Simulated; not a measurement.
Er2+, 66 electrons, occupied as [Kr] 4d10 4f12 5s1 5p6 5f1 (not the ground configuration). Calculated with a radial shooting solver on a logarithmic mesh with Libxc functionals: scalar-relativistic Kohn-Sham, PBEsol, spin-unpolarised, spherical densities, point nucleus.

Normalised radial functions P(r) = r R(r), r in bohr:

r	4p	5f
0.00431	0.0382	0.0000
0.005936	0.0645	0.0000
0.00824	0.1087	0.0000
0.01135	0.1761	0.0000
0.01563	0.2742	0.0000
0.02152	0.4026	0.0001
0.02988	0.5433	0.0002
0.04114	0.6280	0.0007
0.05666	0.5538	0.0019
0.07802	0.2133	0.0051
0.1075	-0.3665	0.0121
0.1492	-0.8709	0.0264
0.2054	-0.7330	0.0490
0.2829	0.2102	0.0769
0.3896	1.2865	0.0991
0.5408	1.5499	0.1013
0.7447	0.9803	0.0775
1.026	0.3518	0.0310
1.412	0.0671	-0.0361
1.945	0.0058	-0.1269
2.7	0.0002	-0.2461
3.718	0.0000	-0.3755
5.121	0.0000	-0.4595
7.052	0.0000	-0.3774
9.789	0.0000	-0.1654
13.48	0.0000	-0.0350
18.56	0.0000	-0.0027

4p: eigenvalue -338.76 eV, 2 radial nodes at r = 0.0887, 0.267 bohr, <r> = 0.540 bohr, 90 % of the charge inside 0.785 bohr. 5f: eigenvalue -6.214 eV, 1 radial node at r = 1.20 bohr, <r> = 5.78 bohr, 90 % of the charge inside 8.37 bohr.

Time and hardware: the calculation behind this needed 0.19 s of wall time on one thread (processor not recorded).
